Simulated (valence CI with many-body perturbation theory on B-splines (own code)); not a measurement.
Valence orbitals of Bh36+

Level of theory: valence CI with perturbative core correlation (CI+MBPT): three valence electrons over a frozen Dirac-Fock core [Xe] 4f14, a basis of 9 s, 9 p, 10 d, 8 f, 5 g, 3 h, 1 i functions for each j, with the one-electron correlation potential Σ1 (screened to all orders), the two-electron term Σ2, the three-electron term Σ3, Breit, model QED; selected single and double excitations, second order for the rest (own B-spline code, finite nucleus).

The last digits are not significant, and no measured levels were compared; by estimate large intervals hold to a few tenths of a per cent, small ones and those within an open d or f shell to about a per cent. Only levels of the ground parity were solved; by the run's estimate the other parity begins above the list, which can be wrong where configurations are misplaced.

These are the spectroscopic orbitals of the CI (the correlating ones are not listed), shaped by the core and the other valence electrons. h is the expectation value of the core's Dirac-Fock operator, without the valence repulsion; Σ1 is computed up to l = 3 at one energy for each symmetry, that of its lowest orbital but kept below the first core excitation, so for empty shells it is not the orbital's own correlation shift; Breit and QED include the response of the core.

```
Orbital  h (hartree)  Σ1 (cm⁻¹)  Breit (cm⁻¹)  QED (cm⁻¹)  ⟨r⟩ (bohr)
  6s1/2      -37.906     -16471          7307        5596      0.8003
  7s1/2      -25.148      -6630          3899        3005       1.202
  8s1/2      -17.952      -3519          2294        1803       1.685
  6p1/2      -36.064     -16329         11023         943      0.8197
  7p1/2       -24.13      -6888          6027         523       1.231
  8p1/2      -17.328      -3714          3536         319       1.723
  6p3/2      -32.999     -11208          4634        1059      0.9006
  7p3/2       -22.45      -5198          2636         607       1.325
  8p3/2        -16.3      -2930          1931         377       1.834
  5d3/2       -48.53     -21508          8650        -932      0.5562
  6d3/2      -30.144     -10681          4022        -322      0.9337
  7d3/2      -20.824      -5398          2285        -175       1.382
  5d5/2      -47.361     -19582          5197        -381      0.5721
  6d5/2      -29.584     -10565          2540       -87.1      0.9528
  7d5/2      -20.506      -5374          1501       -43.5       1.404
  5f5/2      -40.199     -38092          2052        -902      0.5952
  6f5/2      -26.177     -11464          1172        -376       1.004
  5f7/2      -39.894     -32614           423        -667      0.6016
  6f7/2      -26.017     -10932           368        -267       1.011
  5g7/2      -33.112                     -473        -485      0.6159
  5g9/2      -33.069                    -1171        -424      0.6181
```

Among the shells of the start configuration 5d3, Σ1 is largest in size for 5d3/2, where it is 0.20 % of h.

Lowest root of each symmetry, sizes in configuration state functions:

| J | Parity | Roots | Reference | Variational | Second order | Change by selected CI (cm⁻¹) | Change by second order (cm⁻¹) |
| --- | --- | --- | --- | --- | --- | --- | --- |
| 1/2 | even | 2 | 37 | 3254 | 9785 | -2055 | -2 |
| 3/2 | even | 5 | 67 | 6287 | 15938 | -2348 | -2 |
| 5/2 | even | 5 | 81 | 7645 | 21335 | -1529 | -1 |
| 7/2 | even | 3 | 77 | 7316 | 24217 | -2051 | -3 |
| 9/2 | even | 3 | 66 | 6653 | 23541 | -2115 | -3 |
| 11/2 | even | 1 | 44 | 4591 | 21321 | -2173 | -4 |

Time and hardware: the run behind this took 66 s (wall time) on one thread of Arm Neoverse V2. The host was shared with other jobs, which can slow a run.
